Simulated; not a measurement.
Spin states of KF, started from a rough parent molecule geometry. Each multiplicity (1, 3) was relaxed separately from this start (or a copy with other small noise):

```xyz
2

K     -0.5306    -0.4431    -0.7140
F      0.5306     0.4431     0.7140
```

Charge 0. Energies are electronic, without zero-point terms. Runs at multiplicity 5 are not shown (unconverged, doubtful or too high), so this orders the listed states alone. The multiplicity alone is fixed; the spatial state is the one that the search reached.

Results with CAM-B3LYP/def2-TZVP (unrestricted):

```csv
state,ΔE (kcal/mol),<S²>,point group,bonding,Hessian
singlet,0.0,0.00,C∞v,same bonds,minimum
triplet,114.7,2.00,C∞v,separated K + F (closest contact K···F 4.5 Å),shallow minimum of a very loose contact (lowest mode 14 cm⁻¹)
```

- singlet: Bond lengths (Å): K1–F2 2.193.
- triplet: Shortest distance (Å): K1···F2 4.50.

triplet: Which piece holds the spin is not read from the run.
triplet: Distances between the pieces and their soft modes are only loosely converged.
